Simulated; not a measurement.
Values are calculated unless marked as measured or tabulated.
All-electron atom: Lr LIX in [Kr] 4d9. Code: a radial shooting solver on a logarithmic mesh with Libxc functionals. Model: scalar-relativistic Kohn-Sham, PBE, spin-unpolarised, spherical densities, finite nucleus; Fermi nuclear charge, rms radius 5.95 fm (estimated from 0.836 A^(1/3) + 0.57 fm). Some entries of the table are withheld. Estimate them.

orbital  occ.  eigenvalue (eV)  <1/r> (bohr^-1)  <r> (bohr)
1s          2        -156896.0            153.0     0.01143
2s          2              (1)            36.15     0.04790
2p          6        -26975.23            27.99         (2)
3s          2        -10949.44            13.25      0.1232
3p          6        -9243.250            11.02      0.1297
3d         10              (3)              (4)      0.1186
4s          2              (5)            6.209      0.2508
4p          6        -4307.427            5.377      0.2689
4d          9        -3832.465            4.947      0.2689

Answer. 
(1) 2s eigenvalue (eV): -33229.21
(2) 2p <r> (bohr): 0.04632
(3) 3d eigenvalue (eV): -8041.002
(4) 3d <1/r> (bohr^-1): 10.05
(5) 4s eigenvalue (eV): -4914.996

Run time: the run behind this took 0.12 s on one thread (processor not recorded).
